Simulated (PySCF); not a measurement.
Al2Br6, singlet, geometry from GFN2-xTB (such geometries of metal compounds can be far from the true shape); DF-CAMB3LYP/cc-pVDZ (PySCF).

PySCF was given this input:
```python
from pyscf import gto, scf, dft

mol = gto.M(
    atom='''
Al    1.766349   -0.015742   -0.034429
Al   -1.731907   -0.003355   -0.002372
Br    0.023208    1.743163   -0.035876
Br    2.719119    0.002993    1.990394
Br    2.664124   -0.041040   -2.084182
Br    0.011126   -1.761871    0.013627
Br   -2.647337    0.035334    2.039213
Br   -2.667156   -0.035588   -2.035338
''',
    basis='cc-pvdz',
    charge=0,
    spin=0,
    verbose=4,
)

mf = dft.RKS(mol)
mf.xc = 'camb3lyp'
mf.grids.atom_grid = (75, 302)
mf = mf.density_fit(auxbasis='def2-universal-jkfit')
mf.kernel()
```

Question: Predict the main parts of the log of this PySCF run.

Answer: 
```
PySCF version 2.14.0

[INPUT] verbose = 4
[INPUT] num. atoms = 8
[INPUT] num. electrons = 236
[INPUT] charge = 0
[INPUT] spin (= nelec alpha-beta = 2S) = 0
[INPUT] symmetry False subgroup None
[INPUT] Mole.unit = angstrom
[INPUT] Symbol           X                Y                Z      unit          X                Y                Z       unit  Magmom
[INPUT]  1 Al     1.766349000000  -0.015742000000  -0.034429000000 AA    3.337915850399  -0.029748068653  -0.065061380743 Bohr   0.0
[INPUT]  2 Al    -1.731907000000  -0.003355000000  -0.002372000000 AA   -3.272829903217  -0.006340031148  -0.004482430367 Bohr   0.0
[INPUT]  3 Br     0.023208000000   1.743163000000  -0.035876000000 AA    0.043856763899   3.294100660475  -0.067795814445 Bohr   0.0
[INPUT]  4 Br     2.719119000000   0.002993000000   1.990394000000 AA    5.138390210101   0.005655950291   3.761299539978 Bohr   0.0
[INPUT]  5 Br     2.664124000000  -0.041040000000  -2.084182000000 AA    5.034464721881  -0.077554360152  -3.938533173748 Bohr   0.0
[INPUT]  6 Br     0.011126000000  -1.761871000000   0.013627000000 AA    0.021025092862  -3.329453656814   0.025751297899 Bohr   0.0
[INPUT]  7 Br    -2.647337000000   0.035334000000   2.039213000000 AA   -5.002741889428   0.066771582885   3.853554079653 Bohr   0.0
[INPUT]  8 Br    -2.667156000000  -0.035588000000  -2.035338000000 AA   -5.040194371490  -0.067251573321  -3.846231390920 Bohr   0.0

nuclear repulsion = 3348.54653141248
number of shells = 46
number of NR pGTOs = 544
number of NR cGTOs = 198
basis = cc-pvdz
ecp = {}

******** <class 'pyscf.df.df_jk.DFRKS'> ********
method = DFRKS
initial guess = minao
damping factor = 0
level_shift factor = 0
DIIS = <class 'pyscf.scf.diis.CDIIS'>
diis_start_cycle = 1
diis_space = 8
diis_damp = 0
SCF conv_tol = 1e-09
SCF conv_tol_grad = None
SCF max_cycles = 50
direct_scf = False
XC library pyscf.dft.libxc version 7.1.2
    S. Lehtola, C. Steigemann, M. J. T. Oliveira, and M. A. L. Marques,  SoftwareX 7, 1–5 (2018)
XC functionals = camb3lyp
    T. Yanai, D. P. Tew, and N. C. Handy,  Chem. Phys. Lett. 393, 51 (2004)
radial grids:
    Treutler-Ahlrichs [JCP 102, 346 (1995); DOI:10.1063/1.469408] (M4) radial grids

becke partition: Becke, JCP 88, 2547 (1988); DOI:10.1063/1.454033
pruning grids: <function nwchem_prune>
grids dens level: 3
symmetrized grids: False
atomic radii adjust function: <function treutler_atomic_radii_adjust>
User specified grid scheme (75, 302)
small_rho_cutoff = 0
Set gradient conv threshold to 3.16228e-05
Initial guess from minao.
tot grids = 105744
******** <class 'pyscf.df.df.DF'> ********
auxbasis = def2-universal-jkfit
Create RSH-DF object <pyscf.df.df.DF object> for omega=0.33
******** <class 'pyscf.df.df.DF'> ********
auxbasis = auxmol.basis = def2-universal-jkfit
init E= -15925.4870362418
  HOMO = -0.363656028087726  LUMO = -0.0669274504489734  gap/eV = 8.07440
cycle= 1 E= -15930.7268036544  delta_E= -5.24  |g|= 0.474  |ddm|= 2.39
  HOMO = -0.361883419528178  LUMO = -0.0612004908947955  gap/eV = 8.18200
cycle= 2 E= -15930.7322299689  delta_E= -0.00543  |g|= 0.501  |ddm|= 1.11
  HOMO = -0.360484466612178  LUMO = -0.0161450142602593  gap/eV = 9.36995
cycle= 3 E= -15930.8141551046  delta_E= -0.0819  |g|= 0.0223  |ddm|= 0.502
  HOMO = -0.36283426677736  LUMO = -0.015332470969567  gap/eV = 9.45601
cycle= 4 E= -15930.8143817399  delta_E= -0.000227  |g|= 0.00812  |ddm|= 0.0372
  HOMO = -0.361985635271288  LUMO = -0.0144309272174568  gap/eV = 9.45745
cycle= 5 E= -15930.8144046213  delta_E= -2.29e-05  |g|= 0.00216  |ddm|= 0.0117
  HOMO = -0.362120074670438  LUMO = -0.0145739848184792  gap/eV = 9.45721
cycle= 6 E= -15930.8144063425  delta_E= -1.72e-06  |g|= 0.000176  |ddm|= 0.00308
  HOMO = -0.362134783503484  LUMO = -0.0146010729089394  gap/eV = 9.45687
cycle= 7 E= -15930.8144063596  delta_E= -1.7e-08  |g|= 6.86e-05  |ddm|= 0.000354
  HOMO = -0.362129592515474  LUMO = -0.0145945022739988  gap/eV = 9.45691
cycle= 8 E= -15930.8144063614  delta_E= -1.82e-09  |g|= 9.58e-06  |ddm|= 8.76e-05
  HOMO = -0.362130074548267  LUMO = -0.0145940980198891  gap/eV = 9.45694
cycle= 9 E= -15930.8144063614  delta_E= -4.37e-11  |g|= 1.37e-06  |ddm|= 2.85e-05
  HOMO = -0.3621300370073  LUMO = -0.0145941139238772  gap/eV = 9.45693
Extra cycle  E= -15930.8144063614  delta_E= -1.82e-11  |g|= 6.88e-07  |ddm|= 3.45e-06
converged SCF energy = -15930.8144063614
```
